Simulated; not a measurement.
Values are calculated unless marked as measured or tabulated.
Ionisation ladder of tin, from Sn XLV to Sn L. Each ion is in the ground configuration listed by NIST, and IE = E(next ion) - E(this ion), with E = 0 for the bare nucleus. Code: a radial shooting solver on a logarithmic mesh with Libxc functionals. Model: scalar-relativistic Kohn-Sham, PBE, spin-polarised, spherical densities, finite nucleus; open shells are filled with parallel spins first (spin-orbit coupling, left out, can overturn this in heavy ions); Fermi nuclear charge, rms radius 4.6519 fm.

| species | configuration | E (hartree) | IE, Delta-SCF (eV) | -e(HOMO) (eV) | HOMO | <r> HOMO (bohr) | IE, NIST (eV) | kind | error (eV) |
|---|---|---|---|---|---|---|---|---|---|
| Sn XLV | [He] 2s2 2p2 | -3711.62693 | 7401.7 | 7295.3 | 2p up | 0.103 | 7531 | semi-emp. | -129.3 |
| Sn XLVI | [He] 2s2 2p1 | -3439.61897 | 7614.9 | 7510.5 | 2p up | 0.102 | 7790 | theory | -175.1 |
| Sn XLVII | [He] 2s2 | -3159.77752 | 8112.8 | 8032.7 | 2s | 0.118 | 8103 | semi-emp. | +9.8 |
| Sn XLVIII | [He] 2s1 | -2861.63882 | 8321.0 | 8239.9 | 2s up | 0.118 | 8307.0 | theory | +14.0 |
| Sn XLIX | [He] | -2555.84837 | 34328 | 34005 | 1s | 0.0289 | 34257.1 | theory | +71.4 |
| Sn L | 1s1 | -1294.29929 | 35220 | 34892 | 1s up | 0.0286 | 35192.5 | theory | +27.2 |

Reference values: NIST Atomic Spectra Database (exp. = measured, semi-emp. = semi-empirical, theory = theoretical value adopted there). The ionisation energy per charge of the ion left behind rises most, in proportion, at Sn XLIX ([He]), from 173.35 to 700.58 eV. Open shells are spherical and high-spin; term and fine-structure splittings are not resolved. Spin-orbit splitting is averaged out at the scalar-relativistic level.

Timing: 6 timed runs behind this needed 0.05 to 0.1 s of wall time each (median 0.08 s), on one thread (processor not recorded).
